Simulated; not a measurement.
Two isomers of CH7AlGeSi: A = `[GeH3][Al]1[CH2][SiH2]1`, B = `[SiH3][GeH]1[CH2][AlH]1`.

Gas-phase electronic energies from the program, PBE0-D4/def2-TZVP geometries. CBS: MP2 limit from def2 TZ/QZ plus the TZ coupled-cluster correction, frozen cores. DFT in def2-TZVPP. For Ge outer-core shells are correlated without core-valence functions, which leaves a few kJ/mol of doubt a bond. Scalar relativity is left out up to krypton.

**Question.** Which isomer does CCSD(T)/CBS put lower? Give the gap. (An estimate is asked.)

**Answer.** The program gave: B, by 11.0 kJ/mol.

**Question.** Give E(B) − E(A) in kJ/mol with PBE-D4, CCSD/def2-TZVPP, B2PLYP, ωB97M-V, PBE0-D4, MP2/def2-TZVPP, r2SCAN-D4. (Best estimate.)

**Answer.** The program gave: PBE-D4 -1.0, CCSD/def2-TZVPP -6.8, B2PLYP -8.0, ωB97M-V -7.7, PBE0-D4 -1.5, MP2/def2-TZVPP -14.4, r2SCAN-D4 -3.0. None reverses the order clearly.

Largest T1 diagnostic: 0.013.

The D4 term adds −4.0 kJ/mol with B3LYP and −2.2 kJ/mol with PBE0; it sums over pairs of atoms, weighted by their polarisabilities, and B3LYP, whose exchange is more repulsive, gets the larger term.

B3LYP here is the variant with VWN-RPA as its local correlation; programs differ in this.

Wall times of runs on species here (11 atoms): PBE-D4/def2-TZVPP single point (2 runs), 3 to 3.5 s each; r2SCAN-D4/def2-TZVPP single point (2 runs), 6 to 7.5 s each; wB97M-V/def2-TZVPP single point (2 runs), 17 to 18 s each; CCSD(T)/def2-TZVPP single point (2 runs), 3 to 3.3 min each. They ran on 4 threads of Arm Neoverse V1. The hosts were shared with other jobs. The program was a development build.
